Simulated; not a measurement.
Al II, configuration [Ne] 3s2.

Method: Dirac Kohn-Sham, LDA (Slater exchange, Perdew-Wang correlation), spin-unpolarised, spherical densities, point nucleus; computed with a radial shooting solver on a logarithmic mesh with Libxc functionals.

Energy parts (eV):
total: -6572.954
kinetic: 6580.642
electron-nucleus: -15651.616
Hartree: 2968.496
exchange-correlation: -470.476

Orbitals (lengths in bohr, moments of r in powers of bohr; <r^-3> diverges for s and p1/2):
orbital  occ.  eigenvalue (eV)  <r^-3>      <r^4>
1s1/2       2        -1512.721       -  0.0009956
2s1/2       2        -115.8650       -     0.4242
2p1/2       2         -78.3851       -     0.4911
2p3/2       4         -77.9433   35.61     0.4979
3s1/2       2         -14.9162       -      68.82

The highest occupied level is 3s1/2 at -14.916 eV. The density falls to 0.001 e/bohr^3 at r = 3.89 bohr.

Time and hardware: the run behind this took 0.06 s of wall time on one thread (processor not recorded).
